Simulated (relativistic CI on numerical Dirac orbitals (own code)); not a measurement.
**Md3+: sensitivity of the levels to the model**

Base calculation: Dirac-Coulomb-Breit CI, KLI orbitals optimised for each configuration, QED by a radiative potential, valence Slater integrals scaled by 0.85, P86 correlation energy added to each configuration.

CI space (outside the closed core [Xe] 4f14 5d10 6s2): 5f¹²6p⁶, 5f¹¹6p⁶6d, 5f¹¹6p⁶7s, 5f¹¹6p⁶7p, 5f¹²6p⁵6d, 5f¹¹6p⁶5g, 5f¹³6p⁵, 5f¹¹6p⁶8s, 5f¹¹6p⁶7d, 5f¹¹6p⁶6f, 5f¹²6p⁵7s, 5f¹¹6p⁶9s, 5f¹¹6p⁶8d, 5f¹¹6p⁶9d, 5f¹¹6p⁶6g, 5f¹⁰6p⁶7s7p. Double excitations out of closed p, d and f shells are left out; levels of such configurations are missing from the list, as are those of other unlisted configurations, and high levels can miss mixing partners.

The lowest level and the first level of each name with at least 55 % of one term (blank where a level has no safe partner in the second run):

| Level | Base (cm⁻¹) | Shift (cm⁻¹) |
| --- | --- | --- |
| 5f¹²6p⁶ ³H6 | 0.0 | 0.0 |
| 5f¹²6p⁶ ³F4 | 3324.7 | +2.5 |
| 5f¹²6p⁶ ³H5 | 15074.0 | -5.1 |
| 5f¹²6p⁶ ³F3 | 19734.4 | -5.7 |
| 5f¹²6p⁶ ³P0 | 31657.4 | -11.8 |
| 5f¹²6p⁶ ³H4 | 33229.4 | -8.2 |
| 5f¹²6p⁶ ¹I6 | 34769.6 | -6.5 |
| 5f¹²6p⁶ ³P1 | 37700.9 | -16.9 |
| 5f¹¹6p⁶6d ⁵G°6 | 66753.6 | -4338.0 |
| 5f¹¹6p⁶6d ⁵H°7 | 68498.3 | -4334.7 |
| 5f¹²6p⁶ ¹S0 | 73655.1 | -9.4 |
| 5f¹¹6p⁶6d ⁵L°10 | 75162.1 | -4328.8 |
| 5f¹¹6p⁶6d ⁵K°9 | 77197.7 | -4326.4 |
| 5f¹¹6p⁶7s ⁵I°8 | 77328.8 | -6841.3 |

Correlation outside the listed configurations is missing or only estimated: errors of thousands of cm⁻¹ between configurations and terms are usual at this charge. Rates and lifetimes follow the computed energies and can be off by large factors. The fine structure of a lone outer electron comes out too small, for d and f at times inverted, and misplaced configurations move strength between like terms.

One thing was changed in a second run, which moved the levels as shown. Which?
A. only the first configuration
B. Breit term removed
C. no correlation estimate
D. configuration mixing switched off
E. QED terms removed
F. self-excluded LDA correlation estimate

C. No correlation estimate. A correlation estimate moves all levels of a configuration together before mixing; mixed levels move by a weighted share.

LS names give the leading component of a level, which can be under half, so a name can repeat, a term be missing and a line seem to break the LS rules.

Time and hardware: of two timed runs behind this, the shorter needed 6.3 s of wall time and the longer 7.2 s, on one thread of Intel Xeon 6975P-C (Granite Rapids). The hosts were shared, so the times are rough.
